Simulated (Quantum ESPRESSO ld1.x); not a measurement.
Results of a calculation; reference values are marked as such.
ld1.x (Quantum ESPRESSO 7.5) input

```
 &input
    zed=84.0,
    iswitch=1,
    rel=0,
    dft='REVPBE',
    config='[Hg] 6p3',
    verbosity='high',
    prefix='ld1',
    max_out_wfc=37,
    file_charge='ld1.rho',
 /
```

Command: `OMP_NUM_THREADS=1 ld1.x < ld1.in > ld1.out`

Output (excerpt):

```
     Program LD1 v.7.5 starts

     --------------------------- All-electron run ----------------------------

     atomic number is 84.00
     dft =REVPBE   lsd =0 sic =0 latt =0  beta=0.20 tr2=1.0E-14
     Exchange-correlation= REVPBE
                           (   1   4   4   4   0   0   0)
     mesh =2005 r(mesh) =  99.60210 a.u. xmin = -7.00 dx = 0.00800
     1 Ry =  13.60569312 eV

     n l     nl                  e(Ry)          e(Ha)          e(eV)
     1 0     1S 1( 2.00)   -6106.733403770   -3053.366701885 -83086.3406756
     2 0     2S 1( 2.00)   -1035.716764005    -517.858382003 -14091.6444534
     2 1     2P 1( 6.00)    -998.374799412    -499.187399706 -13583.5811425
     3 0     3S 1( 2.00)    -250.306569301    -125.153284651  -3405.5943686
     3 1     3P 1( 6.00)    -232.445992520    -116.222996260  -3162.5888419
     4 0     4S 1( 2.00)     -57.560260524     -28.780130262   -783.1472408
     4 1     4P 1( 6.00)     -49.634994373     -24.817497186   -675.3185016
     3 2     3D 1(10.00)    -199.125049825     -99.562524913  -2709.2343210
     5 0     5S 1( 2.00)     -10.675235344      -5.337617672   -145.2439761
     5 1     5P 1( 6.00)      -7.926544054      -3.963272027   -107.8461259
     4 2     4D 1(10.00)     -34.975531844     -17.487765922   -475.8663531
     6 0     6S 1( 2.00)      -1.531697236      -0.765848618    -20.8398026
     5 2     5D 1(10.00)      -3.380835525      -1.690417762    -45.9986106
     4 3     4F 1(14.00)     -15.003683049      -7.501841525   -204.1355073
     6 1     6P 1( 3.00)      -0.950315417      -0.475157709    -12.9296999

     final scf error:  1.4E-15 reached in  33 iterations

     Etot =  -41360.387877 Ry,  -20680.193939 Ha, -562736.744903 eV

     Ekin =   41351.081205 Ry,   20675.540602 Ha,  562610.121174 eV
     Encl =  -98308.887591 Ry,  -49154.443795 Ha,-1337560.555824 eV
     Eh   =   16351.378244 Ry,    8175.689122 Ha,  222471.834524 eV
     Exc  =    -753.959735 Ry,    -376.979867 Ha,  -10258.144778 eV
```

Run on one thread of a shared host, so times are rough (Intel(R) Xeon(R) Processor @ 2.60GHz): 0.58 s of CPU time, 0.68 s wall, 33 iterations on 2005 mesh points.
